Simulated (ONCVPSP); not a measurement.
**Logarithmic derivatives: thorium, ONCV**

* Element: Th (Z = 90)
* Generator: ONCVPSP 4.0.1
* Type: optimised norm-conserving Vanderbilt (ONCV)
* Functional: LDA (Perdew-Wang 92)
* Relativity: scalar-relativistic
* Frozen core: [Xe] 4f14 5d10
* Valence charge: 12
* Reference configuration: 6s2 6p6 6d3 7s1
* Partial waves: 6s+7s: rc 2.90 bohr, ncon 4, nbas 7, qcut 4.7 1/bohr, 2 projectors; 6p: rc 2.70 bohr, ncon 4, nbas 9, qcut 4.7 1/bohr, 1 projector; 6d: rc 4.00 bohr, ncon 4, nbas 9, qcut 4.7 1/bohr, 2 projectors, debl 2 Ha; f scattering state at 0.03 Ha: rc 3.00 bohr, ncon 4, nbas 7, qcut 3.8 1/bohr, 2 projectors, debl 0.8 Ha
* Local potential: polynomial inside 2.20 bohr (lpopt 5, dvloc0 -1 Ha)
* Core correction: Teter function, fcfact 4.25, rcfact 1.75

In the f channel the program set the typed energies aside and used -0.112, 0.688 Ha.

The phase is arctan(r·R′/R) of the radial function R(r), unwrapped; energies in Ha, scanned from -3 to 5 Ha. A pole is an energy at which the radial function vanishes at the test radius. The pseudo phase is shifted by a multiple of π to meet the all-electron one at the reference energy, and phase errors are pseudo minus all-electron; the curves can meet again beyond the range given. Levels narrower than the energy grid can be missing from the lists of poles.

```
channel  radius (bohr)  reference energy (Ha)  poles, all-electron      poles, pseudo  unbroken range about the reference energy with phases within 0.05 rad  phase error 1 Ha above the reference energy (rad)
      s           2.94                  -0.15          -1.61, 1.52  -1.61, 1.41, 2.16                                                              below 1.7                                             -0.004
      p           2.73                  -0.83          -0.56, 3.16  -0.56, 1.26, 4.48                                                              below 0.0                                             -0.127
      d           4.06                  -0.10     0.05, 1.51, 3.83   0.05, 1.51, 3.64                                                              below 2.4                                             -0.002
      f           3.05                  -0.11          -0.04, 1.97        -0.04, 1.92                                                              below 3.0                                             -0.002
```

Note: no bound ghost flagged; GHOST(+) flagged for s at 50.2 eV.

Phases in the d channel:

```csv
E (Ha),all-electron,pseudo
-2.98,1.457,1.457
-2.54,1.446,1.446
-2.10,1.431,1.431
-1.66,1.410,1.410
-1.22,1.375,1.375
-0.78,1.303,1.303
-0.34,0.942,0.942
0.10,-1.631,-1.632
0.54,-2.760,-2.775
0.98,-4.524,-4.525
1.42,-4.691,-4.691
1.86,-4.795,-4.795
2.30,-5.093,-5.098
2.74,-7.550,-7.572
3.18,-7.766,-7.779
3.62,-7.831,-7.851
4.06,-7.877,-7.940
4.50,-7.935,-10.560
4.94,-8.110,-10.947
```

The ONCVPSP run behind this needed 4.1 s on one thread (processor not recorded).
